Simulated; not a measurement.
Es+, 98 electrons, occupied as [Rn] 5f11 7s1. Method: scalar-relativistic Kohn-Sham, r2SCAN, spin-polarised, spherical densities, finite nucleus; open shells are filled with parallel spins first (spin-orbit coupling, left out, can overturn this in heavy ions); meta-GGA in the generalised Kohn-Sham scheme; Fermi nuclear charge, rms radius 5.85 fm (estimated from 0.836 A^(1/3) + 0.57 fm); hard spherical wall at 12 bohr; computed with a radial shooting solver on a logarithmic mesh with Libxc functionals.

Unscreened Slater integrals over Kohn-Sham orbitals (cm^-1). They are taken over the spin-up orbitals. Empty in this configuration: 6d.

| integral | value |
|---|---|
| F0(7s,7s) | 55863 |
| F0(7s,5f) | 70639 |
| G3(7s,5f) | 3776.3 |
| F0(7s,6p) | 68452 |
| G1(7s,6p) | 6915.0 |
| F0(7s,6s) | 70033 |
| G0(7s,6s) | 2526.5 |
| F0(7s,6d) | 60099 |
| G2(7s,6d) | 25494 |
| F0(5f,5f) | 177020 |
| F2(5f,5f) | 86614 |
| F4(5f,5f) | 56223 |
| F6(5f,5f) | 41177 |
| F0(5f,6p) | 138410 |
| F2(5f,6p) | 59843 |
| G2(5f,6p) | 39005 |
| G4(5f,6p) | 28622 |
| F0(5f,6s) | 162240 |
| G3(5f,6s) | 49783 |
| F0(5f,6d) | 86793 |
| F2(5f,6d) | 24001 |
| F4(5f,6d) | 12000 |
| G1(5f,6d) | 13226 |
| G3(5f,6d) | 9587.4 |
| G5(5f,6d) | 7123.1 |
| F0(6p,6p) | 121950 |
| F2(6p,6p) | 66294 |
| F0(6p,6s) | 134650 |
| G1(6p,6s) | 81822 |
| F0(6p,6d) | 83067 |
| F2(6p,6d) | 35104 |
| G1(6p,6d) | 36036 |
| G3(6p,6d) | 22200 |
| F0(6s,6s) | 154280 |
| F0(6s,6d) | 86176 |
| G2(6s,6d) | 15549 |
| F0(6d,6d) | 67469 |
| F2(6d,6d) | 34186 |
| F4(6d,6d) | 22137 |

Derived for the open shells (J is the average intra-shell exchange parameter used in DFT+U). 5f: F4/F2 = 0.649, F6/F2 = 0.475, J = (286 F2 + 195 F4 + 250 F6)/6435 = 7153 cm^-1.

Timing: the calculation behind this took 0.51 s on one thread (processor not recorded).
